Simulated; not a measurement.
Basis-set extrapolation for `[F][Al]1[SiH2]C[SiH2]1` (PBE0-D4/def2-TZVP geometry, frozen core, the Gaussian-basis code of the program). Multiplicity 1, RHF reference.

```csv
,def2-TZVPP,def2-QZVPP
HF,-960.730216,-960.761263
MP2 correlation,-0.739132,-0.798249
CCSD(T) correlation,-0.821776,not run
```

Energies in hartree. Use E(X) = E(∞) + A·exp(−7.88·√X) for Hartree–Fock and E(X) = E(∞) + B·X^(−2.97) for correlation, with X = 3 and 4, and add CCSD(T) minus MP2 of the smaller set to the MP2 limit.

Problem. What is the CCSD(T) energy at the basis-set limit?

Solution. HF limit: -960.761263 + (-0.031047) × 0.13774 = -960.76554. MP2 limit: -0.798249 + (-0.059117) × 0.74074 = -0.84204. Higher-order term: -0.821776 − (-0.739132) = -0.08264. Total: -961.69022 hartree, 86.7 kcal/mol below CCSD(T)/def2-TZVPP.

Wall times of runs on this molecule (11 atoms): PBE0-D4/def2-TZVPP single point, 4 s; CCSD(T)/def2-TZVPP single point, 2.9 min. They ran on 4 threads of Arm Neoverse V1. The hosts were shared with other jobs. The program was a development build.
